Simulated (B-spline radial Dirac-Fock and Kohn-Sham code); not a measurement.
## Compton profile of Cf⁶⁵⁺

System: Cf⁶⁵⁺, [Ar] 3d10 4s2 4p3.

The computed values come from a B-spline atomic structure program: the impulse approximation on Dirac-Fock densities. pz is in atomic units of momentum; subshell profiles are per electron, for a selection of subshells; open shells are spread over both j values by their weights.

```
 pz   J total   J 2p1/2   J 3p1/2   J 4p3/2
  0     1.011    0.0115    0.0301    0.0598
0.5     1.009    0.0115    0.0301    0.0598
0.6     1.008    0.0115    0.0301    0.0598
0.8     1.005    0.0115    0.0301    0.0597
  1     1.002    0.0115    0.0301    0.0597
1.2    0.9976    0.0115    0.0301    0.0597
1.4    0.9928    0.0115    0.0301    0.0596
1.6    0.9874    0.0115    0.0301    0.0595
1.8    0.9813    0.0115    0.0301    0.0594
  2    0.9746    0.0115    0.0301    0.0591
2.5    0.9551    0.0115    0.0300    0.0583
  3    0.9324    0.0115    0.0300    0.0570
  4    0.8792    0.0115    0.0298    0.0524
  5    0.8203    0.0115    0.0294    0.0454
  7    0.7047    0.0115    0.0280    0.0277
 10    0.5713    0.0114    0.0238   0.00989
 15    0.4078    0.0110    0.0138   0.00652
 20    0.2714    0.0103   0.00593   0.00376
 30    0.1238   0.00792   0.00128  0.000562
 40   0.06378   0.00538   0.00112  0.000488
 60   0.02215   0.00209  0.000640  0.000188
100  0.005577  0.000339  0.000108  1.59e-05
```

J(0) = 1.011. The 4s1/2 subshell gives the largest part, 17 %.

Mean momentum ⟨p⟩ by subshell (a.u.): 1s1/2 127, 2s1/2 45.0, 2p1/2 57.9, 2p3/2 44.6, 3s1/2 22.5, 3p1/2 26.6, 3p3/2 22.8, 3d3/2 27.2, 3d5/2 26.1, 4s1/2 13.9, 4p1/2 15.6, 4p3/2 14.2.
